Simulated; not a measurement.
A set of 12 reactions (redistribution), with CCSD(T)/CBS values in kJ/mol:

```tsv
reaction	ΔE
`[CH3][Mo](=[O])([F])=[S]` + `O[SiH2][SiH2]S` → `[O]=[Mo]([OH])([F])=[S]` + `C[SiH2][SiH2]S`	-4.8
`[SiH3]B[SiH2]Cl` + `[OH][GeH]([OH])[F]` → `[OH][GeH]([F])[SiH2]Cl` + `OB[SiH3]`	-106.2
`[CH3][AlH][B](F)[GeH3]` + `O[CH2][GaH2]` → `[CH3][AlH][CH2][GaH2]` + `O[B](F)[GeH3]`	-341.9
`SB1N[SiH2]1` + `CB(O[SiH3])O[SiH3]` → `[SiH3]OB1N[SiH2]1` + `CB(S)O[SiH3]`	13.0
`O/C=N/[SiH2]Cl` + `BBr` → `Cl[SiH2]Br` + `BN=CO`	-44.0
`CO[SiH](N)O` + `[OH][GeH2][O][SiH3]` → `CO[Si](N)(O)[SiH3]` + `[OH][GeH2][OH]`	112.0
`[Cl][InH][SeH]` + `F[SiH]1[SiH2][Se]1` → `[F][In]([Cl])[SeH]` + `[SiH2]1[SiH2][Se]1`	71.8
`C[CH2][InH][F]` + `O[SiH2]C[SiH2]O` → `C[CH2][InH2]` + `O[SiH2]C[SiH](O)F`	-71.2
`O[SiH2][SiH](S)Cl` + `BCCl` → `O[SiH2][SiH](Cl)Cl` + `BCS`	-44.4
`NBO[SiH2]Cl` + `O[SiH2]C(F)F` → `NBC(F)F` + `O[SiH2]O[SiH2]Cl`	-38.1
`[OH][Zr]([OH])([Cl])[Cl]` + `C#C[Si](C)(Cl)Cl` → `C#[C][Zr]([OH])([OH])[Cl]` + `C[Si](Cl)(Cl)Cl`	73.7
`C[Si](O)(O)[SiH3]` + `C[SiH2][SiH](F)Cl` → `C[Si](O)([SiH3])Cl` + `C[SiH2][SiH](O)F`	-11.2
```

Program: an electronic-structure code. Geometries: PBE0-D4/def2-TZVP. ΔE: electronic, gas phase. CCSD(T)/CBS is the MP2 limit (def2-TZVPP, def2-QZVPP) plus CCSD(T) − MP2 in def2-TZVPP, frozen cores. DFT in def2-TZVPP. B3LYP here is the variant with VWN-RPA as its local correlation; programs differ in this. def2 core potentials past Kr. For Br, Ga, Ge, In, Mo, Se, Zr outer-core shells are correlated without core-valence functions, which leaves a few kJ/mol of doubt a bond. Scalar relativity is left out up to krypton. Each species was taken in one conformer, which may not be the lowest.

(1) Give the mean, mean absolute and largest difference (level minus CCSD(T)/CBS, kJ/mol) for: PBE-D4, PBE0-D4, ωB97M-V, PBE, r2SCAN, PBE0, B3LYP, HF/def2-TZVPP, MP2/def2-TZVPP, SCS-MP2/def2-TZVPP, HF/def2-QZVPP, MP2/def2-QZVPP, SCS-MP2/def2-QZVPP, MP2/CBS(def2). (An estimate is asked.)

The largest T1 diagnostic in the set is 0.025, for `[CH3][Mo](=[O])([F])=[S]` (customary mark 0.02).

CCSD(T)/CBS is a level of theory with its own doubt, and the functionals carry their triple-zeta basis error, so these figures describe this set and don't rank the functionals.

Results:

(1) Computed: 
| level | mean | mean absolute | largest |
| --- | --- | --- | --- |
| PBE-D4 | -4.3 | 10.9 | -31.0 |
| PBE0-D4 | -3.0 | 6.2 | -19.7 |
| ωB97M-V | -1.5 | 3.3 | -7.8 |
| PBE | -4.1 | 11.2 | -28.1 |
| r2SCAN | -2.9 | 5.0 | -17.9 |
| PBE0 | -2.8 | 6.3 | -16.9 |
| B3LYP | -1.1 | 5.1 | -12.5 |
| HF/def2-TZVPP | 5.1 | 8.7 | 33.2 |
| MP2/def2-TZVPP | -1.3 | 4.2 | -16.4 |
| SCS-MP2/def2-TZVPP | 0.7 | 3.4 | 13.6 |
| HF/def2-QZVPP | 5.2 | 8.9 | 35.5 |
| MP2/def2-QZVPP | -1.3 | 3.5 | -17.4 |
| SCS-MP2/def2-QZVPP | 0.7 | 2.7 | 13.7 |
| MP2/CBS(def2) | -1.3 | 3.3 | -17.7 |

Wall-clock times of runs on species here (4 to 15 atoms): PBE-D4/def2-TZVPP single point (48 runs), 0.7 to 16 s each on 2 to 4 threads, plus one NVIDIA H100 GPU for 5 of the runs; B97M-V/def2-TZVPP single point (35 runs), 2.3 to 30 s each on 2 to 4 threads; wB97M-V/def2-TZVPP single point (48 runs), 2.5 s to 2.9 min each on 2 to 4 threads, plus one NVIDIA H100 GPU for 5 of the runs; PBE0-D4/def2-TZVP relaxation (48 runs), 7 s to 3.4 min each on 2 to 4 threads, plus one NVIDIA H100 GPU for 7 of the runs; CCSD(T)/def2-QZVPP single point, 42 s on 2 threads; PBE0-D4/def2-TZVP vibrational analysis (34 runs), 18 s to 6 min each on 2 to 4 threads, plus one NVIDIA H100 GPU for one of the runs. They ran on various AMD EPYC, Arm Neoverse and Intel Xeon processors (where recorded). Some hosts and some GPUs were shared, so the times are rough. The program was a development build.
